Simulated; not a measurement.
Consider the ligand exchange at a B–O bond: `FC(F)(F)OB(Cl)Cl` + `[SiH3]N[SiH3]` → `[SiH3]N([SiH3])B(Cl)Cl` + `OC(F)(F)F`.

Gas-phase electronic energies from the program, PBE0-D4/def2-TZVP geometries. CCSD(T)/CBS is the MP2 limit (def2-TZVPP, def2-QZVPP) plus CCSD(T) − MP2 in def2-TZVPP, frozen cores. This one scheme is used for every species. DFT in def2-TZVPP. B3LYP here is the variant with VWN-RPA as its local correlation; programs differ in this. HSE06 is defined as in plane-wave codes. One conformer a species, not always the lowest.

`FC(F)(F)OB(Cl)Cl`:

Z-matrix (Å, degrees):
```
C
F 1 1.321
F 1 1.328 2 108.5
F 1 1.328 2 108.5 3 117.7
O 1 1.357 2 107.9 3 -121.2
B 5 1.364 1 127.0 2 -180.0
Cl 6 1.739 5 123.5 1 -0.0
Cl 6 1.738 5 115.9 1 -180.0
```

`[SiH3]N[SiH3]`:

Cartesian coordinates in Å:
```
Si -0.156 -1.176 -1.015
N 0.602 -0.139 0.137
Si -0.052 1.228 0.962
H -1.448 -0.551 -1.391
H -0.417 -2.538 -0.473
H 0.696 -1.341 -2.224
H 1.541 -0.401 0.407
H -1.358 1.543 0.332
H 0.857 2.401 0.852
H -0.264 0.972 2.414
```

`[SiH3]N([SiH3])B(Cl)Cl`:

Z-matrix (Å, degrees):
```
Si
N 1 1.766
H 1 1.482 2 110.4
H 1 1.482 2 110.4 3 -122.0
H 1 1.482 2 106.8 3 119.0
Si 2 1.766 1 122.2 3 -118.9
B 2 1.402 1 118.9 3 61.1
H 6 1.482 2 106.8 1 -0.0
H 6 1.482 2 110.4 1 118.9
H 6 1.482 2 110.4 1 -119.0
Cl 7 1.765 2 121.3 1 -180.0
Cl 7 1.765 2 121.3 1 0.0
```

`OC(F)(F)F`:

Cartesian coordinates in Å:
```
O -0.139 -1.063 0.204
C -0.116 0.228 -0.157
F -0.249 1.051 0.892
F -1.113 0.448 -0.993
F 1.031 0.566 -0.762
H 0.587 -1.231 0.816
```

| level | ΔE (kJ/mol) | difference from CCSD(T)/CBS |
| --- | --- | --- |
| PBE-D4 | -18.7 | -1.0 |
| revPBE-D4 | -20.0 | -2.3 |
| BLYP-D4 | -12.9 | 4.8 |
| r2SCAN-D4 | -11.6 | 6.1 |
| B97M-V | -4.0 | 13.7 |
| PBE0-D4 | -18.5 | -0.8 |
| B3LYP-D4 | -12.4 | 5.3 |
| r2SCANh-D4 | -12.3 | 5.4 |
| r2SCAN0-D4 | -13.2 | 4.5 |
| BHLYP-D4 | -12.0 | 5.7 |
| CAM-B3LYP-D4 | -8.2 | 9.5 |
| B2PLYP | -8.5 | 9.2 |
| PBE-QIDH | -17.5 | 0.2 |
| PBE | -12.3 | 5.4 |
| revPBE | -8.0 | 9.7 |
| BLYP | 0.2 | 17.9 |
| r2SCAN | -10.2 | 7.5 |
| PBE0 | -12.8 | 4.9 |
| B3LYP | -1.7 | 16.0 |
| r2SCANh | -10.7 | 7.0 |
| r2SCAN0 | -11.3 | 6.4 |
| HSE06 | -12.9 | 4.8 |
| BHLYP | -1.3 | 16.4 |
| CAM-B3LYP | -2.0 | 15.7 |
| LC-ωPBE | -11.1 | 6.6 |
| RPA@PBE/def2-TZVPP | -13.7 | 4.0 |
| HF/def2-SVP | -2.1 | 15.6 |
| MP2/def2-SVP | -18.8 | -1.1 |
| CCSD/def2-SVP | -13.4 | 4.3 |
| CCSD(T)/def2-SVP | -15.4 | 2.3 |
| HF/def2-TZVPP | 6.2 | 23.9 |
| MP2/def2-TZVPP | -21.5 | -3.8 |
| SCS-MP2/def2-TZVPP | -15.7 | 2.0 |
| CCSD/def2-TZVPP | -12.1 | 5.6 |
| CCSD(T)/def2-TZVPP | -15.8 | 1.9 |
| HF/def2-QZVPP | 7.1 | 24.8 |
| SCS-MP2/def2-QZVPP | -16.3 | 1.4 |
| HF/CBS(def2) | 7.2 | 24.9 |
| MP2/CBS(def2) | -23.4 | -5.7 |
| CCSD/CBS(def2) | -14.0 | 3.7 |
| CCSD(T)/CBS | -17.7 | 0 |

Largest T1 diagnostic among the species: 0.012.

The D4 term adds −10.7 kJ/mol with B3LYP and −5.7 kJ/mol with PBE0; it sums over pairs of atoms, weighted by their polarisabilities, and B3LYP, whose exchange is more repulsive, gets the larger term. In def2-TZVPP, CCSD(T) changes the Hartree–Fock value by −22.0 kJ/mol (the triples alone add −3.7 kJ/mol) and MP2 changes it by −27.6 kJ/mol. Leaving LDA and LC-ωPBE aside and taking each functional with its dispersion term where it has one, the values spread over 16.0 kJ/mol, from revPBE-D4 to B97M-V. LDA lies −7.3 kJ/mol from PBE without D4.

CCSD(T)/CBS has its own doubt, a few kJ/mol and more with outer-core shells, so smaller differences from it don't rank the levels.

Wall-clock times of runs on species here (6 to 12 atoms): revPBE-D4/def2-TZVPP single point (4 runs), 1.3 to 3.2 s each on 2 to 4 threads; LC-wPBE/def2-TZVPP single point (3 runs), 4 to 4.4 s each on 2 to 4 threads; CCSD(T)/def2-SVP single point (4 runs), 2.5 to 18 s each on 2 to 4 threads; B3LYP-D4/def2-TZVPP single point (4 runs), 2.4 to 9.5 s each on 2 to 4 threads; MP2/def2-QZVPP single point (3 runs), 11 to 45 s each on 2 to 4 threads; CCSD(T)/def2-TZVPP single point (4 runs), 13 s to 12 min each on 2 to 4 threads, plus one NVIDIA H100 GPU for one of the runs. They ran on AMD EPYC 7R32 or Arm Neoverse V1 (where recorded). Some hosts and some GPUs were shared with other jobs. The program was a development build.
